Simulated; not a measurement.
The numbers below are computed, except where a source is named.
Species: Si X. Configuration: [He] 2s2 3s1 (not the ground configuration).

Code: a radial shooting solver on a logarithmic mesh with Libxc functionals. Model: scalar-relativistic Kohn-Sham, r2SCAN, spin-polarised, spherical densities, finite nucleus; open shells are filled with parallel spins first; meta-GGA in the generalised Kohn-Sham scheme; Fermi nuclear charge, rms radius 3.1224 fm.

Energy parts (eV):
| part | energy |
|---|---|
| total | -6282.847 |
| kinetic | 6309.615 |
| electron-nucleus | -13255.721 |
| Hartree | 975.638 |
| exchange-correlation | -312.379 |

Orbitals (lengths in bohr, moments of r in powers of bohr; <r^-3> diverges for s and p1/2):
| orbital | occ. | eigenvalue (eV) | <r> | <r^4> | <r^-3> |
|---|---|---|---|---|---|
| 1s up | 1 | -2194.114 | 0.1103 | 0.0006853 | - |
| 1s down | 1 | -2193.462 | 0.1103 | 0.0006845 | - |
| 2s up | 1 | -430.0747 | 0.4813 | 0.1244 | - |
| 2s down | 1 | -429.2451 | 0.4826 | 0.1239 | - |
| 3s up | 1 | -168.0297 | 1.177 | 3.537 | - |
| 3s down | 0 | -149.8790 | 1.144 | 3.438 | - |

The highest occupied level is 3s up at -168.03 eV. The electron density at the nucleus is 1991 e/bohr^3 (large components only). Summed over all electrons, <r^2> = 2.145 bohr^2, which gives a Langevin (diamagnetic) susceptibility term of -1.7 x 10^-6 cm^3/mol.

Run time: the calculation behind this took 0.12 s of wall time on one thread (processor not recorded).
